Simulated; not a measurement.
Lv1.25+, configuration [Rn] 5f14 6d10 7p(up 2, down 2) 7s(up 0.5, down 0.25) (fractional occupations, a model configuration).

All-electron calculation, scalar-relativistic Kohn-Sham, PBE, spin-polarised, spherical densities, point nucleus. Program: a radial shooting solver on a logarithmic mesh with Libxc functionals.

Energy parts (eV):
total: -1412426.30
kinetic: 1997098.30
electron-nucleus: -3881176.22
Hartree: 491637.04
exchange-correlation: -19985.42

Orbitals (lengths in bohr, moments of r in powers of bohr; r(max) is where P^2 peaks):
1s up: occ. 1; eigenvalue (eV) -214658.8; r(max) 0.004630; <r^2> 0.0001203
1s down: occ. 1; eigenvalue (eV) -214658.8; r(max) 0.004630; <r^2> 0.0001203
2s up: occ. 1; eigenvalue (eV) -44582.83; r(max) 0.03146; <r^2> 0.001745
2s down: occ. 1; eigenvalue (eV) -44582.82; r(max) 0.03146; <r^2> 0.001745
2p up: occ. 3; eigenvalue (eV) -32114.69; r(max) 0.03033; <r^2> 0.001945
2p down: occ. 3; eigenvalue (eV) -32114.68; r(max) 0.03033; <r^2> 0.001945
3s up: occ. 1; eigenvalue (eV) -12058.04; r(max) 0.09219; <r^2> 0.01152
3s down: occ. 1; eigenvalue (eV) -12058.03; r(max) 0.09219; <r^2> 0.01152
3p up: occ. 3; eigenvalue (eV) -8759.575; r(max) 0.1030; <r^2> 0.01457
3p down: occ. 3; eigenvalue (eV) -8759.570; r(max) 0.1030; <r^2> 0.01457
3d up: occ. 5; eigenvalue (eV) -6995.176; r(max) 0.08574; <r^2> 0.01255
3d down: occ. 5; eigenvalue (eV) -6995.172; r(max) 0.08574; <r^2> 0.01255
4s up: occ. 1; eigenvalue (eV) -3525.000; r(max) 0.2051; <r^2> 0.05151
4s down: occ. 1; eigenvalue (eV) -3524.994; r(max) 0.2051; <r^2> 0.05151
4p up: occ. 3; eigenvalue (eV) -2464.101; r(max) 0.2348; <r^2> 0.06802
4p down: occ. 3; eigenvalue (eV) -2464.095; r(max) 0.2348; <r^2> 0.06802
4d up: occ. 5; eigenvalue (eV) -1794.067; r(max) 0.2379; <r^2> 0.07356
4d down: occ. 5; eigenvalue (eV) -1794.059; r(max) 0.2379; <r^2> 0.07356
4f up: occ. 7; eigenvalue (eV) -1191.158; r(max) 0.1998; <r^2> 0.06586
4f down: occ. 7; eigenvalue (eV) -1191.151; r(max) 0.1998; <r^2> 0.06586
5s up: occ. 1; eigenvalue (eV) -965.3994; r(max) 0.4073; <r^2> 0.1962
5s down: occ. 1; eigenvalue (eV) -965.3904; r(max) 0.4073; <r^2> 0.1962
5p up: occ. 3; eigenvalue (eV) -610.4076; r(max) 0.4752; <r^2> 0.2725
5p down: occ. 3; eigenvalue (eV) -610.3972; r(max) 0.4752; <r^2> 0.2725
5d up: occ. 5; eigenvalue (eV) -362.8204; r(max) 0.5213; <r^2> 0.3460
5d down: occ. 5; eigenvalue (eV) -362.8065; r(max) 0.5213; <r^2> 0.3460
6s up: occ. 1; eigenvalue (eV) -207.6166; r(max) 0.7941; <r^2> 0.7753
6s down: occ. 1; eigenvalue (eV) -207.5968; r(max) 0.7941; <r^2> 0.7752
5f up: occ. 7; eigenvalue (eV) -138.7932; r(max) 0.5660; <r^2> 0.4732
5f down: occ. 7; eigenvalue (eV) -138.7765; r(max) 0.5660; <r^2> 0.4732
6p up: occ. 3; eigenvalue (eV) -107.3393; r(max) 0.9738; <r^2> 1.228
6p down: occ. 3; eigenvalue (eV) -107.2994; r(max) 0.9738; <r^2> 1.227
6d up: occ. 5; eigenvalue (eV) -39.0433; r(max) 1.212; <r^2> 2.189
6d down: occ. 5; eigenvalue (eV) -38.9325; r(max) 1.211; <r^2> 2.185
7s up: occ. 0.5; eigenvalue (eV) -33.8705; r(max) 1.704; <r^2> 3.979
7s down: occ. 0.25; eigenvalue (eV) -33.6912; r(max) 1.703; <r^2> 3.985
7p up: occ. 2; eigenvalue (eV) -15.0975; r(max) 2.365; <r^2> 8.246
7p down: occ. 2; eigenvalue (eV) -14.9878; r(max) 2.371; <r^2> 8.300

The highest occupied level is 7p down at -14.988 eV. Summed over all electrons, <r^2> = 81.40 bohr^2, which gives a Langevin (diamagnetic) susceptibility term of -64.5 x 10^-6 cm^3/mol.

The run behind this took 0.55 s of wall time on one thread (processor not recorded).
